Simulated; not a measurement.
Species: neutral flerovium. Configuration: [Rn] 5f14 6d10 7s2 7p2 (a chosen configuration; the ground configuration is not known).

Method: scalar-relativistic Kohn-Sham, BLYP, spin-unpolarised, spherical densities, finite nucleus; Fermi nuclear charge, rms radius 6.1 fm (estimated from 0.836 A^(1/3) + 0.57 fm); computed with a radial shooting solver on a logarithmic mesh with Libxc functionals.

Energy parts (hartree):
| part | energy |
|---|---|
| total | -49232.5268 |
| kinetic | 66231.4067 |
| electron-nucleus | -132159.1904 |
| Hartree | 17403.3308 |
| exchange-correlation | -708.0739 |

Orbitals (lengths in bohr, moments of r in powers of bohr; <r^-3> diverges for s and p1/2):
| orbital | occ. | eigenvalue (hartree) | <r^-3> | <r^4> | <r> |
|---|---|---|---|---|---|
| 1s | 2 | -7417.535 | - | 5.535e-08 | 0.009468 |
| 2s | 2 | -1523.821 | - | 6.644e-06 | 0.03979 |
| 2p | 6 | -1129.506 | 126800 | 8.416e-06 | 0.04059 |
| 3s | 2 | -410.2590 | - | 0.0002379 | 0.1042 |
| 3p | 6 | -305.3550 | 33630 | 0.0003651 | 0.1145 |
| 3d | 10 | -244.0416 | 2867 | 0.0002971 | 0.1059 |
| 4s | 2 | -118.2805 | - | 0.004427 | 0.2221 |
| 4p | 6 | -84.37184 | 9841 | 0.007390 | 0.2511 |
| 4d | 10 | -61.06890 | 793.2 | 0.009013 | 0.2595 |
| 4f | 14 | -39.76448 | 186.2 | 0.008093 | 0.2458 |
| 5s | 2 | -31.26866 | - | 0.06306 | 0.4369 |
| 5p | 6 | -19.92812 | 2852 | 0.1177 | 0.5082 |
| 5d | 10 | -11.38281 | 204.3 | 0.1994 | 0.5719 |
| 6s | 2 | -5.96323 | - | 1.047 | 0.8826 |
| 5f | 14 | -3.60794 | 35.85 | 0.4500 | 0.6725 |
| 6p | 6 | -2.84251 | 597.2 | 2.686 | 1.105 |
| 6d | 10 | -0.62345 | 26.16 | 12.69 | 1.546 |
| 7s | 2 | -0.56374 | - | 43.19 | 2.171 |
| 7p | 2 | -0.11674 | 39.38 | 417.8 | 3.625 |

The highest occupied level is 7p at -3.177 eV. The electron density at the nucleus is 4.89e+07 e/bohr^3 (large components only). The density falls to 0.001 e/bohr^3 at r = 4.86 bohr. Summed over all electrons, <r^2> = 94.47 bohr^2, which gives a Langevin (diamagnetic) susceptibility term of -74.8 x 10^-6 cm^3/mol.

The run behind this needed 3.9 s (wall time) on one thread (processor not recorded).
